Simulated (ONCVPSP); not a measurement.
**Cutoff test, O, ONCV**

- Element: oxygen (O)
- Generator: ONCVPSP 4.0.1
- Type: optimised norm-conserving Vanderbilt (ONCV)
- Functional: PBEsol
- Relativity: scalar-relativistic
- Frozen core: [He]
- Valence charge: 6
- Reference configuration: 2s1 2p5
- Partial waves: 2s: rc 0.95 bohr, ncon 4, nbas 9, qcut 7 1/bohr, 2 projectors, debl 1.5 Ha; 2p: rc 2.10 bohr, ncon 5, nbas 10, qcut 7.2 1/bohr, 3 projectors, debl 2.4 Ha
- Local potential: polynomial inside 0.80 bohr (lpopt 5, dvloc0 0 Ha)
- Core correction: none

For each optimised wave give the share of its norm inside rc, the residual kinetic energy above qcut (Ha) and the cutoffs (Ha) for errors of 10, 1, 0.1 and 0.01 mHa per electron.

```tsv
wave	norm inside rc	residual KE	10 mHa	1 mHa	0.1 mHa	0.01 mHa
2s	0.410	3.0e-03	18.5	53.9	244.4	284.0
s projector 2	0.088	1.1e-03	13.4	25.1	87.2	315.9
2p	0.883	1.4e-06	14.5	18.4	21.4	23.8
p projector 2	0.301	3.6e-05	16.9	21.1	24.3	49.0
p projector 3	0.192	3.0e-04	20.6	24.2	32.2	85.8
```

The occupied waves need 54 Ha and 244 Ha for 1 and 0.1 mHa. Its largest configuration-test error is +1200 meV.

Time and hardware: the ONCVPSP run behind this took 2.5 s of wall time on one thread (processor not recorded).
